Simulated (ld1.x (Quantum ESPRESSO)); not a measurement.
Scattering properties, PAW potential for Zr (Z = 40)

zirconium (Zr), PAW, made with ld1.x (Quantum ESPRESSO) 7.5 (PBE, scalar-relativistic). Core [Kr], reference 4d2 5s1 5p1. Waves: 5s (bound): rcut 2.35, rcutus 3.10 bohr; 5s channel at 0.05 Ry: rcut 2.35, rcutus 3.10 bohr; 5p (bound): rcut 3.40, rcutus 3.85 bohr; 5p channel at 0.4 Ry: rcut 3.40, rcutus 3.85 bohr; 4d (bound): rcut 3.00, rcutus 3.20 bohr; 4d channel at 3 Ry: rcut 3.00, rcutus 3.20 bohr. Local part: all-electron potential smoothed inside 2.75 bohr (lloc = -2). Core correction: a·sin(br)/r model core inside 1.80 bohr. Augmentation charge: PSQ, inside the norm-conserving radii.

The phase is arctan(r·u′/u) with u = r·R(r), unwrapped; energies in Ry, scanned from -2 to 5 Ry. A pole is an energy at which the radial function vanishes at the test radius. The pseudo phase is shifted by a multiple of π to meet the all-electron one at the reference energy, and phase errors are pseudo minus all-electron; the curves can meet again beyond the range given. Levels narrower than the energy grid can be missing from the lists of poles.

| channel | radius (bohr) | reference energy (Ry) | poles, all-electron | poles, pseudo | unbroken range about the reference energy with phases within 0.05 rad | phase error 1 Ry above the reference energy (rad) |
| --- | --- | --- | --- | --- | --- | --- |
| s | 4.18 | -0.38 | 0.10, 3.26 | 0.10, 2.29, 3.59 | below 1.3 | -0.000 |
| p | 4.18 | -0.15 | 0.68, 3.99 | 0.68, 2.79 | below 1.7 | -0.001 |
| d | 4.18 | -0.34 | -0.26, 1.85 | -0.25, 1.94, 4.87 | below 0.1 | +0.688 |

Phases in the p channel:

```tsv
E (Ry)	all-electron	pseudo
-2.00	1.385	1.384
-1.76	1.369	1.368
-1.52	1.349	1.348
-1.28	1.321	1.321
-1.04	1.281	1.280
-0.80	1.215	1.215
-0.56	1.086	1.085
-0.32	0.719	0.719
-0.08	-0.519	-0.519
0.16	-1.249	-1.249
0.40	-1.459	-1.459
0.64	-1.558	-1.558
0.88	-1.625	-1.626
1.12	-1.685	-1.687
1.36	-1.753	-1.761
1.60	-1.855	-1.887
1.84	-2.071	-2.264
2.08	-2.801	-3.837
2.32	-4.011	-4.454
2.56	-4.384	-4.619
2.80	-4.519	-4.714
3.04	-4.589	-4.807
3.28	-4.634	-4.973
3.52	-4.666	-5.825
3.76	-4.691	-7.406
4.00	-4.713	-7.644
4.24	-4.734	-7.727
4.48	-4.754	-7.772
4.72	-4.776	-7.803
4.96	-4.801	-7.826
```

The calculation behind this took 0.96 s of wall time on one thread (processor not recorded).
